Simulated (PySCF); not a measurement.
The aim was a calculation of BrHg (SMILES [Br][Hg]), doublet, at a GFN2-xTB geometry (such geometries of metal compounds can be far from the true shape) (the spin is typed, not shown lowest) (core potentials on Hg) with BHANDHLYP/def2-SVP run with PySCF.

Input for PySCF:
```python
from pyscf import gto, scf, dft

mol = gto.Mole()
mol.atom = '''
    Hg   -0.00000000   -0.00000000   -0.91497501
    Br    0.00000000    0.00000000    2.09137145
'''
mol.basis = 'def2-svp'
mol.ecp = {'Hg': 'def2-svp'}
mol.spin = 1
mol.verbose = 4
mol.build()

mf = dft.UKS(mol)
mf.xc = '50*HF + 0.5*B88, LYP'
mf.kernel()
```

The log (banner, timings and long lists left out):

```
cycle= 8 E= -8215.24823953539  delta_E= -0.0102  |g|= 0.402  |ddm|= 0.817
cycle= 9 E= -8215.24389926879  delta_E= 0.00434  |g|= 0.327  |ddm|= 0.027
cycle= 10 E= -8215.23896999647  delta_E= 0.00493  |g|= 0.11  |ddm|= 0.189
cycle= 11 E= -8215.2396163518  delta_E= -0.000646  |g|= 0.0972  |ddm|= 0.0308
cycle= 12 E= -8215.2409040624  delta_E= -0.00129  |g|= 0.0926  |ddm|= 0.0306
cycle= 13 E= -8215.24141854159  delta_E= -0.000514  |g|= 0.0946  |ddm|= 0.0119
cycle= 14 E= -8215.24124239538  delta_E= 0.000176  |g|= 0.0905  |ddm|= 0.00475
cycle= 15 E= -8215.24244135311  delta_E= -0.0012  |g|= 0.0871  |ddm|= 0.0318
cycle= 16 E= -8215.24304247936  delta_E= -0.000601  |g|= 0.0877  |ddm|= 0.0153
cycle= 17 E= -8215.24222402332  delta_E= 0.000818  |g|= 0.0864  |ddm|= 0.0218
cycle= 18 E= -8215.24250402747  delta_E= -0.00028  |g|= 0.0863  |ddm|= 0.00727
cycle= 19 E= -8215.24241984103  delta_E= 8.42e-05  |g|= 0.0863  |ddm|= 0.00225
cycle= 20 E= -8215.24247697225  delta_E= -5.71e-05  |g|= 0.0863  |ddm|= 0.00156
cycle= 21 E= -8215.24227041751  delta_E= 0.000207  |g|= 0.086  |ddm|= 0.00573
cycle= 22 E= -8215.24236880625  delta_E= -9.84e-05  |g|= 0.086  |ddm|= 0.00319
cycle= 23 E= -8215.24215240221  delta_E= 0.000216  |g|= 0.0857  |ddm|= 0.00659
cycle= 24 E= -8215.24215685813  delta_E= -4.46e-06  |g|= 0.0858  |ddm|= 0.000627
cycle= 25 E= -8215.24221680812  delta_E= -5.99e-05  |g|= 0.0851  |ddm|= 0.00662
cycle= 26 E= -8215.24248154762  delta_E= -0.000265  |g|= 0.0851  |ddm|= 0.00632
cycle= 27 E= -8215.242469905  delta_E= 1.16e-05  |g|= 0.0852  |ddm|= 0.000581
cycle= 28 E= -8215.24252362872  delta_E= -5.37e-05  |g|= 0.0851  |ddm|= 0.00166
cycle= 29 E= -8215.24258856077  delta_E= -6.49e-05  |g|= 0.0852  |ddm|= 0.00195
cycle= 30 E= -8215.24246288197  delta_E= 0.000126  |g|= 0.085  |ddm|= 0.00436
cycle= 31 E= -8215.24191828349  delta_E= 0.000545  |g|= 0.0807  |ddm|= 0.0607
cycle= 32 E= -8215.24132677999  delta_E= 0.000592  |g|= 0.0799  |ddm|= 0.0418
cycle= 33 E= -8215.24135706302  delta_E= -3.03e-05  |g|= 0.0798  |ddm|= 0.00186
cycle= 34 E= -8215.24214809516  delta_E= -0.000791  |g|= 0.0776  |ddm|= 0.0333
cycle= 35 E= -8215.24427801509  delta_E= -0.00213  |g|= 0.0787  |ddm|= 0.0523
cycle= 36 E= -8215.24288887244  delta_E= 0.00139  |g|= 0.0742  |ddm|= 0.046
cycle= 37 E= -8215.24266246158  delta_E= 0.000226  |g|= 0.0748  |ddm|= 0.00743
cycle= 38 E= -8215.246542084  delta_E= -0.00388  |g|= 0.0807  |ddm|= 0.0928
cycle= 39 E= -8215.24863713064  delta_E= -0.0021  |g|= 0.073  |ddm|= 0.0999
cycle= 40 E= -8215.24680342157  delta_E= 0.00183  |g|= 0.0792  |ddm|= 0.0807
cycle= 41 E= -8215.24655191122  delta_E= 0.000252  |g|= 0.0716  |ddm|= 0.0971
cycle= 42 E= -8215.24715802845  delta_E= -0.000606  |g|= 0.0734  |ddm|= 0.0318
cycle= 43 E= -8215.24919974129  delta_E= -0.00204  |g|= 0.0764  |ddm|= 0.0885
cycle= 44 E= -8215.24374666541  delta_E= 0.00545  |g|= 0.0731  |ddm|= 0.14
cycle= 45 E= -8215.2454041975  delta_E= -0.00166  |g|= 0.0712  |ddm|= 0.0491
cycle= 46 E= -8215.24527983649  delta_E= 0.000124  |g|= 0.0711  |ddm|= 0.00615
cycle= 47 E= -8215.24562446545  delta_E= -0.000345  |g|= 0.0715  |ddm|= 0.00855
cycle= 48 E= -8215.24340377429  delta_E= 0.00222  |g|= 0.0713  |ddm|= 0.0541
cycle= 49 E= -8215.24714363113  delta_E= -0.00374  |g|= 0.0724  |ddm|= 0.0974
cycle= 50 E= -8215.24153958966  delta_E= 0.0056  |g|= 0.0761  |ddm|= 0.152
SCF not converged.
SCF energy = -8215.24153958966 after 50 cycles  <S^2> = 0.75376791  2S+1 = 2.0037644
```

Q: Why isn't this the intended calculation, and what should change?

A: Exact exchange was typed in per cent. The run doesn't converge: `SCF not converged.`. Mend: '0.5*HF + 0.5*B88, LYP'.
```diff
 mf = dft.UKS(mol)
-mf.xc = '50*HF + 0.5*B88, LYP'
+mf.xc = 'bhandhlyp'
 mf.kernel()
```
The mended run converges to -2727.16786 Eh.
